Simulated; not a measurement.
Results of a calculation; reference values are marked as such.
Species: neutral iridium. Configuration: [Xe] 4f14 5d6 6s2 6d1 (not the ground configuration). Code: a radial shooting solver on a logarithmic mesh with Libxc functionals. Model: Dirac Kohn-Sham, SOGGA, spin-unpolarised, spherical densities, point nucleus; open shells fill j = l - 1/2 first.

X-ray form factor f0, the Fourier transform of the density (f0(0) = 77):

sin(theta)/lambda (1/angstrom)  f0 (electrons)
0.05                                    75.087
0.1                                     72.387
0.15                                    68.868
0.2                                     65.050
0.25                                    61.293
0.3                                     57.732
0.4                                     51.293
0.5                                     45.738
0.6                                     40.970
0.8                                     33.255
1                                       27.313
1.25                                    21.901
1.5                                     18.348
2                                       14.417

The calculation behind this needed 0.32 s (wall time) on one thread (processor not recorded).
